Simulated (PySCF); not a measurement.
Can point charges reproduce the dipole moment of `CC1[CH2][Ge@H]([CH3])[C@H](C(C)C)C=1`?

Coordinates (PBE0-D3(BJ)/def2-SVP, Å) and charges (e) from the PBE0/pcSseg-1 density (PySCF):

```csv
atom,x,y,z,Mulliken,IAO,Hirshfeld,ESP-fitted
C1,-2.943,1.778,0.742,-0.1484,-0.4123,-0.1173,-0.6944
C2,-1.921,0.871,0.133,-0.3893,+0.0141,+0.0024,+0.4278
C3,-0.624,1.206,-0.011,+0.0316,-0.1808,-0.0664,-0.4687
C4,0.370,0.275,-0.653,-0.4779,-0.3420,-0.1045,-0.2293
C5,1.746,0.187,0.026,-0.3349,-0.0828,-0.0225,+0.4728
C6,2.654,-0.782,-0.724,-0.2176,-0.4015,-0.1155,-0.6598
C7,2.426,1.549,0.152,-0.2115,-0.4056,-0.1165,-0.5087
Ge8,-0.675,-1.411,-0.681,+0.6375,+0.7737,+0.3700,+0.5265
C9,-0.251,-2.565,0.838,-0.5551,-0.6729,-0.2052,-0.6307
C10,-2.378,-0.478,-0.369,-0.4022,-0.5137,-0.1603,-0.4567
H11,-3.424,1.297,1.611,+0.1213,+0.1419,+0.0415,+0.1773
H12,-3.751,2.001,0.025,+0.1217,+0.1432,+0.0421,+0.1833
H13,-2.505,2.730,1.074,+0.1103,+0.1402,+0.0425,+0.1760
H14,-0.289,2.194,0.325,+0.0817,+0.1292,+0.0353,+0.1891
H15,0.538,0.591,-1.703,+0.1397,+0.1324,+0.0269,+0.0979
H16,1.595,-0.207,1.049,+0.1166,+0.1191,+0.0288,-0.0052
H17,2.837,-0.425,-1.752,+0.1066,+0.1303,+0.0363,+0.1442
H18,2.213,-1.788,-0.801,+0.1230,+0.1268,+0.0340,+0.1578
H19,3.631,-0.884,-0.228,+0.1147,+0.1347,+0.0390,+0.1643
H20,1.843,2.249,0.767,+0.1208,+0.1321,+0.0367,+0.1093
H21,3.420,1.452,0.618,+0.1144,+0.1331,+0.0379,+0.1189
H22,2.565,2.009,-0.841,+0.1035,+0.1286,+0.0351,+0.1334
H23,-0.605,-2.204,-2.004,-0.0089,-0.1036,-0.0815,-0.1311
H24,-0.320,-1.983,1.770,+0.1421,+0.1506,+0.0380,+0.1518
H25,0.761,-2.988,0.765,+0.1363,+0.1480,+0.0372,+0.1475
H26,-0.969,-3.397,0.893,+0.1394,+0.1511,+0.0383,+0.1622
H27,-3.033,-0.987,0.358,+0.1316,+0.1385,+0.0331,+0.1339
H28,-2.966,-0.374,-1.299,+0.1528,+0.1474,+0.0347,+0.1107
```

Q: What dipole does each set of charges give (1 e·Å = 4.803 D), and what does the density give?

A: The full density gives (-0.14, -0.03, 0.38) D, 0.41 D in size; dipole vectors point from the negative to the positive end.

| scheme | μx | μy | μz | size (D) | share of the full size (%) | angle to the full dipole (°) |
| --- | --- | --- | --- | --- | --- | --- |
| Mulliken | 0.07 | -1.49 | -0.70 | 1.65 | 406 | 110 |
| IAO | -0.06 | -0.78 | -0.64 | 1.01 | 249 | 121 |
| Hirshfeld | -0.13 | -0.35 | -0.12 | 0.39 | 96 | 96 |
| ESP-fitted | -0.15 | -0.04 | 0.39 | 0.42 | 103 | 2 |

Q: Which set comes closest?

A: Length of the difference vector: ESP-fitted 0.02 D, Hirshfeld 0.59 D, IAO 1.27 D, Mulliken 1.82 D. Closest: ESP-fitted. The schemes that divide the density aren't constrained to reproduce the dipole.

Q: What is left for the Hirshfeld atoms' own dipoles?

A: The shares of the density sum to the whole, so what Σ q r misses lies in dipoles about the nuclei. The atomic dipoles sum to (-0.14, -0.03, 0.38) − (-0.13, -0.35, -0.12) = (-0.01, 0.32, 0.50) D, 0.59 D in size.

Q: With the origin at the mean of the coordinates, (-0.002, -0.003, 0.003) Å, which are the largest single terms, by size, of the IAO dipole along the direction of the full one?

A: C9 -3.46, C1 -3.13, C6 +2.99, H11 +1.77, C7 +1.63 D; all 28 atoms together -0.52 D. The single terms depend on the origin, their sum doesn't.

Q: Give the size of the full dipole in other units.

A: 0.41 D = 0.160 au = 0.085 e·Å = 1.35 × 10⁻³⁰ C·m.

Isolated species at its PBE0-D3(BJ)/def2-SVP geometry (one conformer only). The calculation is non-relativistic, for germanium too.

These values come from a run that also computed NMR shieldings. Hardware: an AMD EPYC with one thread (shared host). Cost: 4.2 min wall (grids of density and orbitals included), 1.4 GiB resident at most.
